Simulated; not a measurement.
Correlation energies from several functionals, in hartree. Species: Yb [Xe] 4f14 6s2; Lr+ [Rn] 5f14 7s2; Sn38+ [Ne] 3s2; Rn [Rn]; Rf3+ [Rn] 5f14 7s1. All-electron calculation, non-relativistic Kohn-Sham, r2SCAN, spin-polarised, spherical densities, point nucleus; meta-GGA in the generalised Kohn-Sham scheme. Program: a radial shooting solver on a logarithmic mesh with Libxc functionals. Every spin shell is full or empty, so the densities are truly spherical. Functionals are evaluated on that one density, not self-consistently.

| functional | Yb | Lr+ | Sn38+ | Rn | Rf3+ |
|---|---|---|---|---|---|
| PW92 | -7.1103 | -11.049 | -1.4893 | -8.9915 | -11.073 |
| VWN5 | -7.1399 | -11.092 | -1.4944 | -9.0270 | -11.116 |
| Chachiyo | -7.0283 | -10.939 | -1.4792 | -8.8947 | -10.965 |
| PBE | -4.1299 | -6.6585 | -0.50452 | -5.3257 | -6.6681 |
| LYP | -3.7353 | -5.6806 | -0.60642 | -4.6678 | -5.6723 |
| P86 | -4.6553 | -7.4539 | -0.83264 | -5.9846 | -7.4581 |
| PW91 | -4.4375 | -7.1206 | -0.62052 | -5.7083 | -7.1336 |
| OP (B88) | -3.6472 | -5.5958 | -0.59873 | -4.5785 | -5.5966 |
| TPSS | -4.1304 | -6.6560 | -0.50974 | -5.3234 | -6.6631 |
| revTPSS | -4.1703 | -6.7042 | -0.51655 | -5.3689 | -6.7071 |
| SCAN | -4.1957 | -6.7278 | -0.52567 | -5.3419 | -6.7297 |
| Tao-Mo | -4.0306 | -6.5401 | -0.46727 | -5.2061 | -6.5511 |

Time and hardware: 5 timed runs behind this took 0.16 to 0.49 s of wall time each (median 0.43 s), on one thread (processor not recorded).
